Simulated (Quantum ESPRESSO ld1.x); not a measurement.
Np39+, configuration [Kr] 4d10 4f8.

All-electron calculation, Dirac Kohn-Sham, LDA (Slater exchange, Perdew-Zunger correlation), spin-unpolarised, spherical densities, point nucleus; open shells are shared between the two j in proportion to 2j + 1. Program: ld1.x of Quantum ESPRESSO 7.5.

Energy parts (hartree):
part                     energy
total                 -28009.78
kinetic                34745.15
electron-nucleus      -69632.93
Hartree                 7291.17
exchange-correlation    -413.17

Orbitals (lengths in bohr, moments of r in powers of bohr; <r^-3> diverges for s and p1/2; r(max) is where P^2 peaks):
orbital     occ.  eigenvalue (hartree)  r(max)  <1/r>       <r^4>  <r^-3>
1s1/2          2              -4422.67  0.0079  125.4   1.846e-07       -
2s1/2          2              -873.588   0.048  31.77  0.00002491       -
2p1/2          2              -844.680   0.035  31.65  0.00001421       -
2p3/2          4              -696.186   0.043  23.08  0.00002731   36750
3s1/2          2              -261.001   0.135  11.58   0.0008737       -
3p1/2          2              -247.947   0.124  11.46   0.0007386       -
3p3/2          4              -213.375   0.142  9.199    0.001180    9241
3d3/2          4              -192.919   0.109  9.097   0.0007410    1646
3d5/2          6              -185.929   0.114  8.646   0.0008465    1260
4s1/2          2              -103.061   0.295  5.141     0.01560       -
4p1/2          2              -97.1688   0.290  5.039     0.01549       -
4p3/2          4              -87.2593   0.322  4.267     0.02274    2714
4d3/2          4              -77.9827   0.307  4.122     0.02187   467.9
4d5/2          6              -76.0725   0.317  3.967     0.02415   351.0
4f5/2    3.42857              -64.2487   0.262  3.763     0.01952   92.41
4f7/2    4.57143              -63.6987   0.264  3.706     0.02037   86.82

The highest occupied level is 4f7/2 at -1733.3 eV. The density falls to 0.001 e/bohr^3 at r = 1.00 bohr. Summed over all electrons, <r^2> = 3.505 bohr^2, which gives a Langevin (diamagnetic) susceptibility term of -2.78 x 10^-6 cm^3/mol. For comparison, the ionisation energy in NIST's Atomic Spectra Database is 1740 eV (theoretical). In exact Kohn-Sham theory the highest level is minus the ionisation energy; the functional's error, spin-orbit coupling or QED terms that a run lacks, the filling of open shells and the uncertainty of a tabulated value can all part the two.

Beside tabulated values, note that spin-unpolarised runs miss the spin-polarisation part of the exchange energy of open shells.

Timing: the run behind this needed 1.4 s on one thread (processor not recorded).
